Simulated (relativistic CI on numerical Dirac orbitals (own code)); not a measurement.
Forbidden transitions in Ac¹³⁺

Method of calculation: Dirac-Coulomb-Breit CI, KLI orbitals optimised for each configuration, model QED (radiative potential, 1s self-energy scaled to tabulated hydrogen-like ionisation energies), unscaled Slater integrals (own radial code, finite nucleus).

CI space (outside the closed core [Kr] 4d10 4f14): 5s2 5p6 5d8, 5s2 5p6 5d7 5f, 5s2 5p5 5d9, 5s2 5p6 5d7 6s, 5s2 5p6 5d7 6p, 5s2 5p6 5d7 5g, 5s 5p6 5d9, 5s2 5p6 5d6 6s 6p, 5s2 5p5 5d8 5f, 5s2 5p6 5d6 5f 6s, 5s2 5p6 5d7 6d, 5s2 5p6 5d7 7s, 5s2 5p5 5d8 5g, 5s2 5p5 5d8 6s, 5s2 5p6 5d7 7p, 5p6 5d10, 5s2 5p6 5d7 6f, 5s 5p6 5d8 5f, 5s2 5p6 5d7 7d, 5s2 5p6 5d6 5g 6p, 5s2 5p5 5d8 6p, 5s2 5p6 5d7 8s, 5s2 5p6 5d7 6g, 5s2 5p6 5d7 8p, 5p6 5d9 5f, 5s2 5p6 5d6 6s2, 5s2 5p6 5d5 5f 6s2, 5s2 5p6 5d5 6s2 6p, 5s2 5p6 5d5 5g 6s2. Double excitations out of closed p, d and f shells are left out; levels of such configurations are missing from the list, as are those of other unlisted configurations, and high levels can miss mixing partners. Some configurations lack a partner that the ground configuration has and come out too high, among them 5s2 5p5 5d8 5f, 5s2 5p5 5d8 5g, 5s2 5p5 5d8 6s, 5s2 5p5 5d8 6p.

```tsv
λ vac (nm)	Lower	Upper	Type	A (s⁻¹)	log gf
16.501	5s2 5p6 5d8 3F_4 [1]	5s2 5p6 5d7 6s 3F_4 [29]	E2	2.27e+05	-5.08
16.604	5s2 5p6 5d8 1D_2 [2]	5s2 5p6 5d7 6s 3F_3 [31]	E2	1.05e+06	-4.52
16.800	5s2 5p6 5d8 3F_4 [1]	5s2 5p6 5d7 6s 3H_6 [25]	E2	1.04e+06	-4.24
16.802	5s2 5p6 5d8 3F_4 [1]	5s2 5p6 5d7 6s 3P_2 [24]	E2	1.37e+06	-4.54
16.908	5s2 5p6 5d8 1D_2 [2]	5s2 5p6 5d7 6s 3F_4 [29]	E2	7.75e+05	-4.52
17.001	5s2 5p6 5d8 3F_4 [1]	5s2 5p6 5d7 6s 3H_4 [22]	E2	3.21e+05	-4.90
17.090	5s2 5p6 5d8 3F_4 [1]	5s2 5p6 5d7 6s 5P_3 [20]	E2	7.58e+05	-4.63
17.202	5s2 5p6 5d8 3F_4 [1]	5s2 5p6 5d7 6s 3G_5 [18]	E2	8.28e+05	-4.39
17.276	5s2 5p6 5d8 1D_2 [2]	5s2 5p6 5d7 6s 3P_1 [23]	E2	1.21e+06	-4.79
17.488	5s2 5p6 5d8 1D_2 [2]	5s2 5p6 5d7 6s 5P_2 [21]	E2	8.46e+05	-4.71
17.634	5s2 5p6 5d8 3P_2 [5]	5s2 5p6 5d7 6s 5F_2 [32]	E2	7.17e+05	-4.78
17.650	5s2 5p6 5d8 3F_4 [1]	5s2 5p6 5d7 6s 5F_4 [16]	E2	6.49e+05	-4.56
18.166	5s2 5p6 5d8 3F_3 [4]	5s2 5p6 5d7 6s 1H_5 [27]	E2	4.00e+05	-4.66
18.339	5s2 5p6 5d8 3F_4 [1]	5s2 5p6 5d7 6s 3D_3 [14]	E2	5.46e+05	-4.72
18.487	5s2 5p6 5d8 1G_4 [7]	5s2 5p6 5d7 6s 3F_3 [31]	E2	5.73e+05	-4.69
18.529	5s2 5p6 5d8 3P_2 [5]	5s2 5p6 5d7 6s 3G_3 [28]	E2	6.62e+05	-4.62
18.557	5s2 5p6 5d8 3F_4 [1]	5s2 5p6 5d7 6s 3P_2 [12]	E2	5.70e+05	-4.83
18.581	5s2 5p6 5d8 1D_2 [2]	5s2 5p6 5d7 6s 3D_2 [15]	E2	6.13e+05	-4.80
18.628	5s2 5p6 5d8 3F_3 [4]	5s2 5p6 5d7 6s 3H_4 [22]	E2	8.83e+05	-4.38
18.690	5s2 5p6 5d8 3F_3 [4]	5s2 5p6 5d7 6s 5P_2 [21]	E2	5.25e+05	-4.86
18.735	5s2 5p6 5d8 3F_3 [4]	5s2 5p6 5d7 6s 5P_3 [20]	E2	5.60e+05	-4.69
18.864	5s2 5p6 5d8 1G_4 [7]	5s2 5p6 5d7 6s 3F_4 [29]	E2	5.47e+05	-4.58
18.880	5s2 5p6 5d8 3P_2 [5]	5s2 5p6 5d7 6s 3P_2 [24]	E2	5.90e+05	-4.80
18.906	5s2 5p6 5d8 1D_2 [2]	5s2 5p6 5d7 6s 3D_1 [13]	E2	1.27e+06	-4.69
18.949	5s2 5p6 5d8 3F_4 [1]	5s2 5p6 5d7 6s 3F_4 [11]	E2	1.29e+06	-4.20
19.014	5s2 5p6 5d8 1G_4 [7]	5s2 5p6 5d7 6s 1H_5 [27]	E2	1.09e+06	-4.19
19.131	5s2 5p6 5d8 3P_2 [5]	5s2 5p6 5d7 6s 3H_4 [22]	E2	3.24e+05	-4.80
19.211	5s2 5p6 5d8 3F_3 [4]	5s2 5p6 5d7 6s 5F_3 [17]	E2	3.81e+05	-4.83
19.450	5s2 5p6 5d8 3F_4 [1]	5s2 5p6 5d7 6s 5F_5 [10]	E2	2.10e+05	-4.88
19.488	5s2 5p6 5d8 1D_2 [2]	5s2 5p6 5d7 6s 3F_4 [11]	E2	3.38e+05	-4.76
```

Terms are leading LS components. Brackets give the number of a level in order of energy, since labels repeat. The list gives strong lines, with weight on those to low levels, among the lowest 400 of 7664 levels, so that lines to higher ones, which can be the strongest, are missing. Levels whose partners in the same complex of configurations lie outside the list can be far off, and so can their lines. Rates are taken at the computed energies, electric ones in the length gauge.

At this charge transitions that keep the count of f electrons are usually good to a few per cent. Terms inside the open d or f shell come out 10 to 20 % too wide with unscaled integrals. Levels and lines within the n = 5 or 6 shells can be off by up to 10 % or somewhat more, and those that change n by about 2 %, since core polarisation is missing. Levels that differ in their count of f electrons can be misplaced by several ten thousand cm⁻¹, since the correlation energy of f electrons is missing or only estimated; rates across such gaps can be off by orders of magnitude.

LS names give the leading component of a level, which can be under half, so a name can repeat, a term be missing and a line seem to break the LS rules.

Timing: the run behind this took 8.1 s (wall time) on one thread of Intel Xeon 6975P-C (Granite Rapids). The host was shared with other jobs, which can slow a run.
